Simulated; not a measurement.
The erbium ion Er3+, 65 electrons, occupied as [Kr] 4d10 4f11 5s2 5p5.75 6s0.25 (fractional occupations, a model configuration). Method: scalar-relativistic Kohn-Sham, PBE, spin-unpolarised, spherical densities, point nucleus; computed with a radial shooting solver on a logarithmic mesh with Libxc functionals.

Radial electron density D(r) = 4 pi r^2 rho(r):

```
   r/bohr * D(r) (the largest magnitude, 122, reaches the edge; | marks zero)
  0.00116 |  *
  0.00135 |   *
 0.001572 |    *
 0.001815 |     *
 0.002113 |       *
  0.00246 |        *
 0.002841 |          *
 0.003308 |             *
 0.003851 |                *
 0.004483 |                   *
 0.005177 |                       *
 0.006027 |                          *
 0.007016 |                              *
 0.008103 |                                 *
 0.009433 |                                     *
  0.01098 |                                       *
  0.01278 |                                        *
  0.01476 |                                        *
  0.01719 |                                       *
  0.02001 |                                      *
  0.02311 |                                    *
   0.0269 |                                    *
  0.03132 |                                     *
  0.03646 |                                        *
  0.04211 |                                            *
  0.04902 |                                                  *
  0.05707 |                                                     *
  0.06591 |                                                      *
  0.07673 |                                                   *
  0.08932 |                                              *
    0.104 |                                          *
   0.1201 |                                         *
   0.1398 |                                            *
   0.1628 |                                                *
    0.188 |                                                *
   0.2188 |                                          *
   0.2547 |                                *
   0.2966 |                        *
   0.3425 |                      *
   0.3987 |                        *
   0.4642 |                          *
   0.5361 |                         *
   0.6241 |                    *
   0.7265 |              *
   0.8458 |         *
   0.9768 |       *
    1.137 |     *
    1.324 |    *
    1.529 |  *
     1.78 | *
    2.072 |*
    2.412 *
    2.786 *
    3.243 *
    3.775 *
     4.36 *
    5.076 *
    5.909 *
    6.879 *
```

D(r) has 4 maxima, at r = 0.0140, 0.0628, 0.175, 0.475 bohr, and minima at 0.0267, 0.114, 0.337 bohr, inside which lie 1.92, 11.14, 29.55 electrons.

Run time: the run behind this took 0.15 s (wall time) on one thread (processor not recorded).
